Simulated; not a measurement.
**Cost against result**

Saddle point of CH$_{6}$ClFGe, closed shell (CH₅FGe ([CH3][GeH2][F]) + HCl → CH₅ClGe ([CH3][GeH2][Cl]) + HF; bonds formed: Ge1–Cl7, F2–H6; bonds broken: Ge1–F2, H6–Cl7), PBE0-D4/def2-TZVP structure:

```xyz
10
angstrom
Ge -0.5021 0.3976 -0.4692
F 1.3740 1.1663 -1.0098
H -0.5651 0.2171 -2.0010
H -1.6379 1.3400 -0.0627
C -0.2671 -1.3058 0.4072
H 1.4803 1.4922 -0.0289
Cl 0.7529 1.5764 1.4769
H -0.5357 -1.2314 1.4585
H -0.8800 -2.0552 -0.0983
H 0.7809 -1.5973 0.3275
```

Barriers are electronic and count from the start structure reached by relaxing down the imaginary mode.

Basis: as named in each row; cores frozen in the correlated methods. Filled d shells of the heavier atoms are correlated. The def2 sets are not built for correlating such inner shells, so the correlated values are less sure here. B3LYP uses VWN-RPA correlation. Extrapolation: Hartree–Fock as exp(−7.88 √X), correlation as X^−2.97.

Times are rough, for one single point on 8 threads of a shared host (Intel Xeon 6975P-C).

The estimate by CCSD(T) at an estimated basis limit (MP2 extrapolated from triple and quadruple zeta, plus CCSD(T) − MP2 in triple zeta) is 26.70 kcal/mol.

| method | basis | time (s) | barrier (kcal/mol) | method less estimate |
| --- | --- | --- | --- | --- |
| HF | STO-3G | under 1 | 15.59 | -11.11 |
| PBE-D4 | STO-3G | under 1 | -4.41 | -31.11 |
| SPW92 | def2-SVP | under 1 | 12.50 | -14.20 |
| PBE-D4 | def2-SVP | under 1 | 17.90 | -8.80 |
| B3LYP-D4 | 6-31G | under 1 | 22.58 | -4.12 |
| PBE0-D4 | def2-SVP | under 1 | 21.13 | -5.57 |
| SPW92 | def2-TZVPP | under 1 | 14.38 | -12.31 |
| PBE-D4 | def2-TZVPP | under 1 | 19.30 | -7.40 |
| BLYP-D4 | def2-TZVPP | under 1 | 22.38 | -4.31 |
| B3LYP-D4 | def2-TZVPP | under 1 | 24.67 | -2.02 |
| BHLYP-D4 | def2-TZVPP | under 1 | 28.08 | 1.38 |
| r2SCAN-D4 | def2-TZVPP | 1 | 22.04 | -4.66 |
| PBE0-D4 | def2-TZVPP | 1 | 22.41 | -4.29 |
| CAM-B3LYP-D4 | def2-TZVPP | 1 | 26.30 | -0.40 |
| wB97M-V | def2-SVP | 1 | 22.28 | -4.42 |
| r2SCAN0-D4 | def2-TZVPP | 1 | 23.94 | -2.76 |
| RPA on PBE | def2-TZVPP | 2 | 27.78 | 1.08 |
| B97M-V | def2-TZVPP | 2 | 25.75 | -0.94 |
| B2PLYP | def2-TZVPP | 2 | 26.45 | -0.25 |
| PBE-QIDH | def2-TZVPP | 2 | 25.21 | -1.48 |
| CCSD(T) | def2-SVP | 2 | 29.52 | 2.83 |
| wB97X-V | def2-TZVPP | 2 | 25.90 | -0.80 |
| wB97M-V | def2-TZVPP | 2 | 23.99 | -2.71 |
| MP2 | def2-QZVPP | 7 | 25.61 | -1.08 |
| CCSD(T) | def2-TZVPP | 21 | 27.56 | 0.86 |

All methods are single points on the PBE0-D4 structures; a negative value means that the method puts the saddle structure below the start.

No T1 diagnostic of these runs exceeds 0.012.

Labels in which every atom is bracketed show which atoms are joined, not bond orders.
